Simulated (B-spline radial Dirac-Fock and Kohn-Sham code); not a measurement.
**X-ray form factors of seaborgium in several charge states**

The computed values come from an atomic code on a B-spline grid: Dirac-Fock orbitals of the configuration average with a finite nucleus.

Configurations: Sg⁷⁹⁺ [Ar] 3d9; Sg⁸⁰⁺ [Ar] 3d8; Sg⁸¹⁺ [Ar] 3d7; Sg⁸⁴⁺ [Ar] 3d4; Sg⁸⁵⁺ [Ar] 3d3. The first column is f₀ of Sg⁷⁹⁺, the others are differences from it.

```tsv
s (Å⁻¹)	Sg⁷⁹⁺	Δ Sg⁸⁰⁺	Δ Sg⁸¹⁺	Δ Sg⁸⁴⁺	Δ Sg⁸⁵⁺
0	27.000	-1.000	-2.000	-5.000	-6.000
0.05	26.995	-1.000	-1.999	-4.999	-5.998
0.1	26.979	-0.999	-1.998	-4.994	-5.993
0.15	26.954	-0.997	-1.995	-4.987	-5.984
0.2	26.917	-0.995	-1.990	-4.977	-5.972
0.25	26.871	-0.992	-1.985	-4.963	-5.957
0.3	26.815	-0.989	-1.978	-4.947	-5.938
0.35	26.748	-0.985	-1.971	-4.929	-5.915
0.4	26.672	-0.981	-1.962	-4.907	-5.889
0.45	26.586	-0.976	-1.952	-4.882	-5.860
0.5	26.490	-0.970	-1.940	-4.855	-5.828
0.6	26.269	-0.957	-1.915	-4.793	-5.754
0.7	26.012	-0.942	-1.885	-4.720	-5.668
0.8	25.720	-0.925	-1.851	-4.638	-5.570
0.9	25.394	-0.906	-1.813	-4.546	-5.461
1	25.036	-0.885	-1.772	-4.446	-5.342
1.1	24.649	-0.863	-1.728	-4.338	-5.213
1.2	24.234	-0.839	-1.680	-4.223	-5.076
1.4	23.333	-0.787	-1.578	-3.973	-4.778
1.6	22.351	-0.732	-1.468	-3.703	-4.457
```
